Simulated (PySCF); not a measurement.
[Co(H2O)4(NH3)2]3+ (charge 3, multiplicity 3), PySCF 2.14.0 with r2SCAN-D4/def2-TZVP // r2SCAN-D4/def2-SVP. The calculation was stopped at its time limit.

```python
import json, numpy as np
from pyscf import gto, dft
from fastk import lowrank_exchange
atoms = """
Co    -0.112368     0.011982    -0.051109
O      0.743274     1.463309     0.967168
H      1.620768     1.312926     1.374559
H      0.564425     2.423441     1.023884
O     -0.769424    -0.732234     1.768951
H     -0.829525    -0.177404     2.573464
H     -1.009385    -1.633045     2.067939
O      0.770772     0.759741    -1.785166
H      1.149982     1.658461    -1.864475
H      0.993841     0.324990    -2.633295
O      1.538211    -1.102534     0.195763
H      2.333760    -1.077788    -0.372686
H      1.735293    -1.682248     0.958516
N     -0.925181    -1.477678    -1.056930
H     -0.227099    -2.231800    -1.159654
H     -1.235295    -1.222830    -2.008627
H     -1.744836    -1.897781    -0.589582
N     -1.756974     1.115030    -0.279738
H     -1.794519     1.562267    -1.210450
H     -1.819399     1.873971     0.416601
H     -2.633275     0.579910    -0.172299
"""
def scf(charge, spin, dm0=None):
    mol = gto.M(atom=atoms, basis='def2-tzvp', ecp={}, charge=charge, spin=spin, verbose=4, max_memory=5040)
    mf = dft.KS(mol, xc='r2scan').density_fit(auxbasis="def2-universal-jkfit")
    mf.disp = 'd4'
    mf.grids.level = 4
    mf.conv_tol = 1e-8
    mf.max_cycle = 120
    mf.level_shift = 0.25
    mf.kernel(dm0)
    if not mf.converged:
        mf = mf.newton().run(mf.mo_coeff, mf.mo_occ).undo_soscf()
    return mf
mf = scf(3, 2)
lowrank_exchange(mf)  # same exchange matrices as the stock routine, built faster for response steps
mo, _, stable, _ = mf.stability(return_status=True)
if not stable:
    mf.kernel(mf.make_rdm1(mo, mf.mo_occ))
e, occ = np.ravel(mf.mo_energy), np.ravel(mf.mo_occ)
ev = 27.211386245988
occupied, empty = np.sort(e[occ > 0]) * ev, np.sort(e[occ == 0]) * ev
print("highest occupied levels (eV):", np.round(occupied[-6:], 3))
print("lowest empty levels (eV):", np.round(empty[:6], 3))
res = dict(converged=bool(mf.converged), energy=mf.e_tot, dispersion=float(mf.get_dispersion()) if mf.do_disp() else 0.0, nlc=bool(mf.do_nlc()), nao=mf.mol.nao, cycles=mf.cycles,
           occupied=occupied[-8:].tolist(), empty=empty[:8].tolist(), dipole=mf.dip_moment().tolist(), s2=float(mf.spin_square()[0]),
           mulliken=mf.mulliken_pop(verbose=3)[1].tolist(), meta_lowdin=mf.mulliken_meta(verbose=3)[1].tolist())
res["spin_pop"] = mf.mulliken_spin_pop(verbose=3)[1].tolist()
json.dump(res, open("result.json", "w"))
```

The last lines of the output:

```
  HOMO = -0.748279932222  LUMO = -0.465548037992  gap/eV = 7.69353
cycle= 119 E= -1800.52510992827  delta_E= -8.82e-05  |g|= 0.00401  |ddm|= 0.0106
  alpha nocc = 43  HOMO = -0.75334062032102  LUMO = -0.35133901234969
  beta  nocc = 41  HOMO = -0.747756511345004  LUMO = -0.465333675619094
  HOMO = -0.747756511345  LUMO = -0.465333675619  gap/eV = 7.68512
cycle= 120 E= -1800.52509234262  delta_E= 1.76e-05  |g|= 0.00748  |ddm|= 0.00341
SCF not converged.
SCF energy = -1800.52509234262 after 120 cycles  <S^2> = 2.0384099  2S+1 = 3.0254983

******** <class 'pyscf.soscf.newton_ah.SecondOrderDFUKS'> ********
method = SecondOrderDFUKS
initial guess = minao
damping factor = 0
level_shift factor = 0.25
DIIS = <class 'pyscf.scf.diis.CDIIS'>
diis_start_cycle = 1
diis_space = 8
diis_damp = 0
SCF conv_tol = 1e-08
SCF conv_tol_grad = None
SCF max_cycles = 120
direct_scf = False
number electrons alpha = 43  beta = 41
XC library pyscf.dft.libxc version 7.1.2
    S. Lehtola, C. Steigemann, M. J. T. Oliveira, and M. A. L. Marques,  SoftwareX 7, 1–5 (2018)
XC functionals = r2scan
    J. W. Furness, A. D. Kaplan, J. Ning, J. P. Perdew, and J. Sun,  J. Phys. Chem. Lett. 11, 8208–8215 (2020)
    J. W. Furness, A. D. Kaplan, J. Ning, J. P. Perdew, and J. Sun,  J. Phys. Chem. Lett. 11, 9248–9248 (2020)
    J. W. Furness, A. D. Kaplan, J. Ning, J. P. Perdew, and J. Sun,  J. Phys. Chem. Lett. 11, 8208–8215 (2020)
    J. W. Furness, A. D. Kaplan, J. Ning, J. P. Perdew, and J. Sun,  J. Phys. Chem. Lett. 11, 9248–9248 (2020)
radial grids:
    Treutler-Ahlrichs [JCP 102, 346 (1995); DOI:10.1063/1.469408] (M4) radial grids

becke partition: Becke, JCP 88, 2547 (1988); DOI:10.1063/1.454033
grids dens level: 4
symmetrized grids: False
small_rho_cutoff = 0
******** <class 'pyscf.df.df_jk.DFUKS'> Newton solver flags ********
SCF tol = 1e-08
conv_tol_grad = None
max. SCF cycles = 120
direct_scf = False
max_cycle_inner = 12
max_stepsize = 0.05
ah_start_tol = 1e+09
ah_level_shift = 0
ah_conv_tol = 1e-12
ah_lindep = 1e-14
ah_start_cycle = 1
ah_max_cycle = 40
ah_grad_trust_region = 2.5
kf_interval = 4
kf_trust_region = 5
canonicalization = True
Set conv_tol_grad to 0.0001
  alpha nocc = 43  HOMO = -0.754434118969779  LUMO = -0.603474615125329
  beta  nocc = 41  HOMO = -0.748776685078617  LUMO = -0.715836340239044
  HOMO = -0.748776685079  LUMO = -0.715836340239  gap/eV = 0.89635
Initial guess E= -1800.52509234262  |g|= 0.00748446
```
